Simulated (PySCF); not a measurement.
A calculated (B3LYP, PySCF 2.14, cc-pVDZ-X2C, scalar relativity by spin-free X2C-1e) atom or ion has these occupied shells.

```json
{"shell": "1s α", "electrons": "1", "orbital energy (eV)": "-115540.4", "rms radius, mean of both spins (bohr)": "0.0153"}
{"shell": "1s β", "electrons": "1", "orbital energy (eV)": "-115540.4", "rms radius, mean of both spins (bohr)": "0.0153"}
{"shell": "2s α", "electrons": "1", "orbital energy (eV)": "-21635.4", "rms radius, mean of both spins (bohr)": "0.0619"}
{"shell": "2s β", "electrons": "1", "orbital energy (eV)": "-21635.3", "rms radius, mean of both spins (bohr)": "0.0619"}
{"shell": "2p α", "electrons": "3", "orbital energy (eV)": "-18139.4", "rms radius, mean of both spins (bohr)": "0.0583"}
{"shell": "2p β", "electrons": "3", "orbital energy (eV)": "-18139.4", "rms radius, mean of both spins (bohr)": "0.0583"}
{"shell": "3s α", "electrons": "1", "orbital energy (eV)": "-5482.6", "rms radius, mean of both spins (bohr)": "0.158"}
{"shell": "3s β", "electrons": "1", "orbital energy (eV)": "-5482.2", "rms radius, mean of both spins (bohr)": "0.158"}
{"shell": "3p α", "electrons": "3", "orbital energy (eV)": "-4503.9", "rms radius, mean of both spins (bohr)": "0.163"}
{"shell": "3p β", "electrons": "3", "orbital energy (eV)": "-4503.5", "rms radius, mean of both spins (bohr)": "0.163"}
{"shell": "3d α", "electrons": "5", "orbital energy (eV)": "-3586.4", "rms radius, mean of both spins (bohr)": "0.149"}
{"shell": "3d β", "electrons": "5", "orbital energy (eV)": "-3586.0", "rms radius, mean of both spins (bohr)": "0.149"}
{"shell": "4s α", "electrons": "1", "orbital energy (eV)": "-1407.3", "rms radius, mean of both spins (bohr)": "0.340"}
{"shell": "4s β", "electrons": "1", "orbital energy (eV)": "-1407.0", "rms radius, mean of both spins (bohr)": "0.340"}
{"shell": "4p α", "electrons": "3", "orbital energy (eV)": "-1084.2", "rms radius, mean of both spins (bohr)": "0.366"}
{"shell": "4p β", "electrons": "3", "orbital energy (eV)": "-1083.9", "rms radius, mean of both spins (bohr)": "0.366"}
{"shell": "4d α", "electrons": "5", "orbital energy (eV)": "-738.61", "rms radius, mean of both spins (bohr)": "0.384"}
{"shell": "4d β", "electrons": "5", "orbital energy (eV)": "-738.36", "rms radius, mean of both spins (bohr)": "0.384"}
{"shell": "4f α", "electrons": "7", "orbital energy (eV)": "-380.86", "rms radius, mean of both spins (bohr)": "0.384"}
{"shell": "4f β", "electrons": "7", "orbital energy (eV)": "-380.43", "rms radius, mean of both spins (bohr)": "0.384"}
{"shell": "5s α", "electrons": "1", "orbital energy (eV)": "-317.31", "rms radius, mean of both spins (bohr)": "0.708"}
{"shell": "5s β", "electrons": "1", "orbital energy (eV)": "-316.04", "rms radius, mean of both spins (bohr)": "0.708"}
{"shell": "5p α", "electrons": "3", "orbital energy (eV)": "-216.41", "rms radius, mean of both spins (bohr)": "0.795"}
{"shell": "5p β", "electrons": "3", "orbital energy (eV)": "-214.71", "rms radius, mean of both spins (bohr)": "0.795"}
{"shell": "5d α", "electrons": "5", "orbital energy (eV)": "-104.59", "rms radius, mean of both spins (bohr)": "0.946"}
{"shell": "5d β", "electrons": "5", "orbital energy (eV)": "-102.18", "rms radius, mean of both spins (bohr)": "0.946"}
{"shell": "6s α", "electrons": "1", "orbital energy (eV)": "-53.778", "rms radius, mean of both spins (bohr)": "1.58"}
{"shell": "6s β", "electrons": "1", "orbital energy (eV)": "-51.564", "rms radius, mean of both spins (bohr)": "1.58"}
{"shell": "6p α", "electrons": "3", "orbital energy (eV)": "-29.273", "rms radius, mean of both spins (bohr)": "1.96"}
{"shell": "6p β", "electrons": "3", "orbital energy (eV)": "-27.478", "rms radius, mean of both spins (bohr)": "1.96"}
{"shell": "7s α", "electrons": "1", "orbital energy (eV)": "-9.474", "rms radius, mean of both spins (bohr)": "4.16"}
{"shell": "5f α", "electrons": "4", "orbital energy (eV)": "-8.583", "rms radius, mean of both spins (bohr)": "1.75"}
```

**Question.** Name the element and its charge.

**Answer.** U⁺ (uranium, charge +1), in [Rn] 5f4 7s1, one real determinant (an excited configuration).
